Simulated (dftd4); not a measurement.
H₄As₂F₄Ga₂, singlet, geometry from GFN2-xTB (such geometries of metal compounds can be far from the true shape); D4 for pbe0 (dftd4).

dftd4 was given this input:
```
$ dftd4 mol.xyz --func pbe0 --charge 0 --json dftd4.json --noedisp --property

# file mol.xyz
12

Ga     1.26531324     1.17305256     0.54146804
Ga    -0.96081441    -1.08955435    -0.41090801
As     0.32204040     3.33058346     0.07443057
H     -0.22281434     3.36374378     1.48172250
H     -0.90975277     2.61474262    -0.38571392
F      2.73892581     0.41405079     1.17682113
F      0.72150626    -0.11475080    -1.06864127
As    -0.84601771    -3.47434229    -0.41827585
H     -1.55210633    -3.47678547     0.91491276
H      0.47260851    -3.35986031     0.28907711
F     -0.19809595    -0.14818381     1.27370445
F     -2.14413035     0.18374569    -0.82638047
```

The log (banner, timings and long lists left out):

```
                    ____  _____ _____     ____  _  _
      -------------|  _ \|  ___|_   _|---|  _ \| || |------------
     |             | | | | |_    | | ___ | | | | || |_           |
     |             | |_| |  _|   | ||___|| |_| |__   _|          |
     |             |____/|_|     |_|     |____/   |_|            |
     |             ===================================           |
     |            E. Caldeweyher, S. Ehlert & S. Grimme          |
     |          Mulliken Center for Theoretical Chemistry        |
     |                    University of Bonn                     |
      -----------------------------------------------------------

Rational (Becke-Johnson) damping: pbe0-D4-ATM
---------------------
  s6         1.0000
  s8         1.2007
  s9         1.0000
  a1         0.4009
  a2         5.0293
 alp        16.0000
--------------------

Atomic data, radii in Ångström:
------------------------------------------------------
   Z          R(cov)      r4/r2   hardness         EN
------------------------------------------------------
  31 Ga       1.4933     3.2394     0.3076     1.8100
  33 As       1.5333     2.6813     0.3724     2.1800
   1 H        0.4267     1.0622     0.4726     2.2000
   9 F        0.8533     1.2638     0.6693     3.9800
------------------------------------------------------

Atomic reference systems (in atomic units):
----------------------------------------------------------------------------
   Z        #      CN     q+Z       C6(AA)   #      CN     q+Z       C6(AA)
----------------------------------------------------------------------------
  31 Ga     1  0.0000 31.0000     493.8971   2  0.8882 31.0287     423.7069
            3  1.7872 31.0451     253.8416
  33 As     1  0.0000 33.0000     264.7235   2  0.9681 32.9005     268.9819
            3  1.9376 32.8810     259.2479   4  2.9083 32.8977     239.8857
   1 H      1  0.0000  1.0000       7.6362   2  0.8942  1.0000       3.0374
   9 F      1  0.0000  9.0000       9.7374   2  0.7408  8.7523      11.7796
----------------------------------------------------------------------------

Atomic properties (in atomic units):
----------------------------------------------------------------------------
     #    Z              CN          q      C6(AA)        C8(AA)   alpha(0)
----------------------------------------------------------------------------
     1   31 Ga       2.9075     0.4598    241.7383    27175.7835    34.0480
     2   31 Ga       2.9780     0.4543    241.8927    27193.1373    34.0589
     3   33 As       2.8570    -0.0219    237.4004    18285.1790    27.9977
     4    1 H        0.9707     0.0631      2.1572       26.0769     2.2953
     5    1 H        0.9719     0.0812      1.9614       23.7099     2.1886
     6    9 F        0.6920    -0.3133     12.5354      214.4971     4.0799
     7    9 F        1.2113    -0.2472     11.7744      201.4751     3.9516
     8   33 As       2.8582    -0.0282    237.6011    18300.6371    28.0095
     9    1 H        0.9708     0.0614      2.1771       26.3170     2.3058
    10    1 H        0.9716     0.0679      2.1031       25.4228     2.2663
    11    9 F        1.2202    -0.2507     11.8122      202.1211     3.9579
    12    9 F        0.6914    -0.3263     12.6865      217.0821     4.1044
----------------------------------------------------------------------------

Molecular properties (in atomic units):
----------------------------------------
 molecular C6                6429.1760
 molecular C8              449231.6353
----------------------------------------

Dispersion energy:      -1.2711716538163E-02 Eh

[Info] JSON dump of results written to 'dftd4.json'
```
